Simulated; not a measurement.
All-electron atom: Tb26+ in [Ar] 3d10 4s1 4p6 4d3 5d1 (not the ground configuration). Calculated with a radial shooting solver on a logarithmic mesh with Libxc functionals: Dirac Kohn-Sham, exchange-only PBE, spin-unpolarised, spherical densities, finite nucleus; open shells are shared between the two j in proportion to 2j + 1; Fermi nuclear charge, rms radius 5.06 fm.

Normalised radial functions P(r) = r R(r) (large component), r in bohr:

r	4p1/2	4f7/2
0.001308	0.0132	0.0000
0.001936	0.0211	0.0000
0.002865	0.0348	0.0000
0.00424	0.0585	0.0000
0.006326	0.1009	0.0000
0.009362	0.1716	0.0000
0.01385	0.2844	0.0002
0.0205	0.4438	0.0008
0.03059	0.6205	0.0034
0.04527	0.6899	0.0130
0.067	0.4465	0.0456
0.09915	-0.2297	0.1420
0.1479	-0.9455	0.3840
0.2189	-0.6758	0.8227
0.324	0.7630	1.3344
0.4794	1.6749	1.4861
0.7096	0.9849	0.9613
1.059	0.1724	0.2721
1.567	0.0067	0.0239
2.318	0.0000	0.0003

4p1/2: eigenvalue -1070.8 eV, 2 radial nodes at r = 0.0886, 0.268 bohr, <r> = 0.500 bohr, 90 % of the charge inside 0.716 bohr. 4f7/2 (empty): eigenvalue -745.06 eV, 0 radial nodes, <r> = 0.504 bohr, 90 % of the charge inside 0.753 bohr.

Cost: the run behind this needed 0.1 s (wall time) on one thread (processor not recorded).
